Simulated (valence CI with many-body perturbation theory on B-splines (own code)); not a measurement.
## Fl⁸³⁺: electric-dipole lines

Level of theory: valence CI with perturbative core correlation (CI+MBPT): three valence electrons over a frozen Dirac-Fock core [Ar] 3d10, a basis of 11 s, 11 p, 10 d, 8 f, 5 g, 2 h functions for each j, with the one-electron correlation potential Σ1, the two-electron term Σ2, the three-electron term Σ3, Breit, model QED; selected CI, second order for the rest, scaled by the run's own slope (own B-spline code, finite nucleus).

The last digits are not significant, and no measured levels were compared; by estimate large intervals hold to a few tenths of a per cent, small ones and those within an open d or f shell to about a per cent. The list stops below the first excitations out of the core. The start configuration was taken from a lighter ion of the sequence.

Lines 201 to 250 of 600 in falling wavelength, among levels below 26973 × 10³ cm⁻¹, chosen from the strongest by gf and those to the six lowest levels. Wavelengths and rates use the calculated energies. Electric multipoles are in the length gauge, E1 and E2 with the static RPA response of the core. Weak lines are less certain than strong ones. Lines between different terms over intervals too small for the method are left out, as are lines whose strength nearly cancels. Where a level lies close to another of its J and parity, the split of strength between their lines is uncertain. The highest levels of a list are the least certain.

Levels are named by their leading jj configuration (3d3/2^4 stands for four electrons in 3d with j = 3/2), which in mixed levels can hold well under half, so a name can repeat and another be missing. Letters in brackets count levels of one name in rising energy.

```tsv
λ vac (Å)	Upper	Lower	A (s⁻¹)	S (a.u.)
33.34	(4s 4p1/2 4f7/2) J=5/2	(4s 4p1/2 4d5/2) J=3/2	7.92e+11	8.69e-02
33.33	(4s 4p3/2 4f7/2) J=5/2 [b]	(4s 4p3/2 4d5/2) J=3/2 [b]	5.41e+11	5.94e-02
33.29	(4s 4p3/2 4f7/2) J=5/2 [a]	(4s 4p3/2 4d5/2) J=3/2 [a]	5.60e+11	6.11e-02
33.12	(4s 4p1/2 4f7/2) J=5/2	(4s 4p1/2 4d5/2) J=5/2 [b]	1.25e+11	1.35e-02
33.03	(4s 4p3/2 4f7/2) J=5/2 [a]	(4s 4p3/2 4d5/2) J=7/2 [a]	1.32e+10	1.41e-03
33.01	(4s^2 4f7/2) J=7/2	(4s^2 4d5/2) J=5/2	8.26e+11	1.17e-01
32.98	(4s 4p3/2 4f7/2) J=7/2 [a]	(4s 4p3/2 4d5/2) J=5/2 [a]	5.46e+11	7.74e-02
32.97	(4p1/2^2 4f7/2) J=7/2	(4p1/2^2 4d5/2) J=5/2	6.26e+11	8.86e-02
32.94	(4s 4p1/2 4f7/2) J=7/2 [a]	(4s 4p1/2 4d5/2) J=5/2 [a]	7.38e+11	1.04e-01
32.87	(4s 4p1/2 4f7/2) J=9/2	(4s 4p1/2 4d5/2) J=7/2	6.26e+11	1.10e-01
32.53	(4s 4p3/2 4f7/2) J=7/2 [b]	(4s 4p3/2 4d5/2) J=7/2 [b]	8.45e+10	1.15e-02
32.49	(4s 4p3/2 4f7/2) J=9/2 [b]	(4s 4p3/2 4d5/2) J=7/2 [b]	6.70e+11	1.13e-01
32.48	(4s 4p1/2 4f7/2) J=7/2 [b]	(4s 4p1/2 4d5/2) J=7/2	9.42e+10	1.27e-02
32.35	(4s 4p3/2 4f7/2) J=3/2	(4s 4p3/2 4d5/2) J=3/2 [a]	3.33e+11	2.23e-02
32.28	(4s 4p3/2 4f7/2) J=5/2 [a]	(4s 4p3/2 4d5/2) J=5/2 [a]	2.67e+11	2.66e-02
31.81	(4s 4p3/2 4f7/2) J=11/2	(4s 4p3/2 4d5/2) J=9/2	8.52e+11	1.62e-01
31.40	(4s 4p3/2 4f7/2) J=7/2 [b]	(4s 4p3/2 4d5/2) J=7/2 [a]	6.04e+10	7.38e-03
31.40	(4s 4p3/2 4f7/2) J=3/2	(4s 4p3/2 4d5/2) J=5/2 [a]	3.57e+10	2.18e-03
31.36	(4s 4p3/2 4f7/2) J=9/2 [b]	(4s 4p3/2 4d5/2) J=7/2 [a]	2.46e+11	3.75e-02
31.30	(4s 4p3/2 4f7/2) J=9/2 [a]	(4s 4p3/2 4d5/2) J=9/2	2.23e+11	3.38e-02
31.14	(4s 4p3/2 4f7/2) J=5/2 [b]	(4s 4p3/2 4d5/2) J=3/2 [a]	6.20e+10	5.55e-03
31.12	(4s 4p1/2 4f7/2) J=5/2	(4s 4p1/2 4d5/2) J=5/2 [a]	2.21e+10	1.97e-03
30.73	(4s 4p3/2 4f7/2) J=7/2 [b]	(4s 4p3/2 4d5/2) J=5/2 [a]	6.17e+10	7.07e-03
30.26	(4s 4p3/2 4f7/2) J=5/2 [b]	(4s 4p3/2 4d5/2) J=5/2 [a]	8.00e+10	6.56e-03
27.41	(4s 4p3/2 4f5/2) J=7/2 [a]	(4s 4p3/2 4d3/2) J=5/2 [b]	1.82e+10	1.48e-03
27.18	(4s 4p3/2 4f5/2) J=5/2 [a]	(4s 4p3/2 4d3/2) J=5/2 [b]	3.98e+10	2.37e-03
26.83	(4s 4p3/2 4f5/2) J=5/2 [a]	(4s 4p3/2 4d3/2) J=3/2 [b]	2.19e+10	1.25e-03
26.52	(4s 4p1/2 4d5/2) J=5/2 [a]	(4s 4p1/2 4p3/2) J=3/2 [b]	2.65e+10	1.47e-03
26.47	(4s 4p1/2 4f5/2) J=5/2 [a]	(4s 4p1/2 4d3/2) J=3/2 [b]	5.00e+10	2.74e-03
26.27	(4s 4d3/2 4d5/2) J=7/2	(4s 4p3/2 4d3/2) J=5/2 [b]	1.86e+11	1.33e-02
26.17	(4s 4p3/2 4d5/2) J=3/2 [a]	(4s 4p3/2^2) J=3/2	1.01e+12	3.58e-02
26.16	(4s 4p3/2 4f5/2) J=7/2 [b]	(4s 4p3/2 4d3/2) J=5/2 [b]	2.15e+10	1.52e-03
25.90	(4s 4p3/2 4d5/2) J=3/2 [a]	(4s 4p3/2^2) J=1/2	3.02e+11	1.03e-02
25.85	(4s 4d5/2^2) J=9/2	(4s 4p3/2 4d5/2) J=7/2 [b]	1.42e+12	1.21e-01
25.82	(4s 4p3/2 4f5/2) J=7/2 [a]	(4s 4p3/2 4d3/2) J=7/2	4.46e+11	3.03e-02
25.81	(4s 4d3/2 4d5/2) J=5/2 [b]	(4s 4p3/2 4d3/2) J=5/2 [b]	8.04e+11	4.09e-02
25.58	(4s 4d3/2 4d5/2) J=3/2 [b]	(4s 4p3/2 4d3/2) J=1/2 [b]	2.44e+11	8.05e-03
25.52	(4p1/2 4p3/2 4d5/2) J=3/2 [a]	(4p1/2 4p3/2^2) J=5/2	1.84e+11	6.05e-03
25.49	(4s 4d3/2 4d5/2) J=5/2 [b]	(4s 4p3/2 4d3/2) J=3/2 [b]	2.19e+11	1.08e-02
25.45	(4s 4p1/2 4d5/2) J=5/2 [a]	(4s 4p1/2 4p3/2) J=5/2	7.02e+10	3.43e-03
25.44	(4s 4p3/2 4f5/2) J=7/2 [a]	(4s 4p3/2 4d3/2) J=5/2 [a]	4.30e+10	2.80e-03
25.40	(4p1/2 4p3/2 4d5/2) J=5/2 [a]	(4p1/2 4p3/2^2) J=5/2	1.28e+12	6.23e-02
25.40	(4s 4d3/2 4d5/2) J=3/2 [b]	(4s 4p3/2 4d3/2) J=5/2 [b]	9.09e+10	2.94e-03
25.39	(4p1/2 4p3/2 4d5/2) J=3/2 [a]	(4p1/2 4p3/2^2) J=3/2	1.35e+12	4.36e-02
25.28	(4p1/2 4p3/2 4d5/2) J=5/2 [a]	(4p1/2 4p3/2^2) J=3/2	1.43e+11	6.83e-03
25.27	(4s 4d3/2 4d5/2) J=1/2	(4s 4p3/2 4d3/2) J=1/2 [b]	1.92e+12	3.06e-02
25.26	(4s 4p1/2 4d5/2) J=3/2	(4s 4p1/2 4p3/2) J=1/2	1.89e+12	6.02e-02
25.24	(4s 4p3/2 4f5/2) J=5/2 [a]	(4s 4p3/2 4d3/2) J=5/2 [a]	8.40e+11	4.00e-02
25.22	(4s 4p1/2 4d5/2) J=5/2 [b]	(4s 4p1/2 4p3/2) J=3/2 [b]	1.91e+12	9.06e-02
25.21	(4s 4p1/2 4f5/2) J=5/2 [b]	(4s 4p1/2 4d3/2) J=3/2 [b]	1.20e+12	5.70e-02
```

Timing: a run of the calculation behind this took 86 s on one thread of Arm Neoverse V1. The host was shared, so the time is rough.
